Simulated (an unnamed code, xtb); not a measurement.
Breaking the O4–H5 bond in GaH5O2 (SMILES O.[OH][GaH2]) (multiplicity 1 held, fragments rigid). Energies count from the point at 0.961 Å.
Geometry at that point (charge 0, multiplicity 1):
```xyz
8

Ga     0.468    -0.260    -0.164
H      0.858    -1.557     0.621
H      1.422     0.769    -0.858
O     -1.265    -0.207    -0.820
H     -1.732    -1.046    -0.785
O     -0.441     1.072     1.325
H     -1.266     0.982     0.804
H     -0.162     1.994     1.264
```

U- levels take the lowest unrestricted solution at each point, which mixes spins at long bonds. Active spaces are followed from a long bond inwards. Levels need not reach the same state.

Correlated levels freeze the cores. Filled d and f shells under p-block atoms count as core.

Programs: unnamed code (Gaussian basis) for Hartree–Fock, density functionals and correlated methods; xtb for the GFN methods. Each number belongs to the level named beside it. The GFN methods have no spin term and hold the electronic entropy of 300 K.

Q: One of these levels gives 495.5 kJ/mol for the energy at R = 3.075 Å. Name it.
(A) GFN2-xTB
(B) U-MP2/cc-pVDZ
(C) CASSCF(4,3)/cc-pVDZ

A: B, U-MP2/cc-pVDZ. The others give 570.2 (GFN2-xTB), 414.3 (CASSCF(4,3)/cc-pVDZ)

Doubts at one or more of the structures used: a spin-contaminated determinant (U-MP2/cc-pVDZ); active orbitals that take no part (CASSCF(4,3)/cc-pVDZ).

The unnamed code is a quantum-chemistry and plane-wave program.
